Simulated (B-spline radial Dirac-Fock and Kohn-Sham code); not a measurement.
## Form factor and incoherent scattering function of Rh⁷⁺

System: the Rh⁷⁺ ion, configuration [Kr] 4d2.

The computed values come from an atomic code on a B-spline grid: configuration-average Dirac-Fock orbitals. f₀ is the Fourier transform of the spherical electron density, S the Waller-Hartree incoherent function, and s = sin θ/λ.

```
s (Å⁻¹)      f₀       S
      0  38.000   0.000
   0.06  37.598   0.402
   0.07  37.456   0.543
   0.09  37.110   0.881
    0.1  36.908   1.075
   0.12  36.451   1.508
   0.14  35.927   1.993
   0.17  35.034   2.791
    0.2  34.037   3.647
   0.23  32.963   4.531
   0.28  31.079   6.007
   0.33  29.174   7.438
   0.38  27.336   8.800
   0.45  24.982  10.587
   0.54  22.418  12.686
   0.64  20.132  14.740
   0.75  18.102  16.660
   0.89  15.921  18.696
   1.05  13.702  20.680
   1.24  11.374  22.749
   1.47   9.121  24.904
   1.74   7.324  26.990
   2.06   6.086  28.934
```

f₀ starts at the number of electrons, 38, and has fallen to half at s ≈ 0.70 Å⁻¹. The sum of ⟨r²⟩ over the electrons is 15.32 bohr².
